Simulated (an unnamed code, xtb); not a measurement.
One start relaxed at several levels (xtb for GFN2-xTB, else the unnamed code in def2-TZVP; the unnamed code runs restricted): [H3O4S]+ (intended: SMILES O=S(O)(O)=[OH+]), reference geometry (rough xTB geometry).

```xyz
8

O      0.8547    -0.7844    -1.0665
S      0.0983    -0.0933    -0.1138
O     -0.3481    -0.9213     1.0799
O     -1.2011     0.5031    -0.6380
O      0.7999     1.0929     0.5268
H     -0.7346    -1.7942     0.9379
H     -1.2029     0.9573    -1.4878
H      1.7339     1.0399     0.7615
```
Charge +1, spin multiplicity 1.

Bonds are judged by distance (1.2 times the sum of covalent radii, 1.32 for bridging hydrogen, 1.5 where pieces are held stiffly; atoms across a flat four-ring of two O, N, S or halogen bridges, and doubly bridged s-block atoms, are not joined).

| level | first stationary point | lowering from it (kcal/mol) | final structure | point group | O–S bonds (Å) | O–H bonds (Å) | lowest mode (cm⁻¹) | rough cost (core-s, shared machine) |
|---|---|---|---|---|---|---|---|---|
| GFN2-xTB | minimum | 0.0 | same bonds | C3 | 1.400 to 1.521 | 0.964 | 220 | - |
| PBE-D3(BJ) | minimum | 0.0 | same bonds | C3 | 1.422 to 1.550 | 0.988 | 222 | 200 |

GFN2-xTB: Another start of this set ends 0.30 kcal/mol lower at this level (same bonds; that end against this one: another conformation, H–O–S–O torsions 10/23/48/60/102/116° against 41/85°; C1).
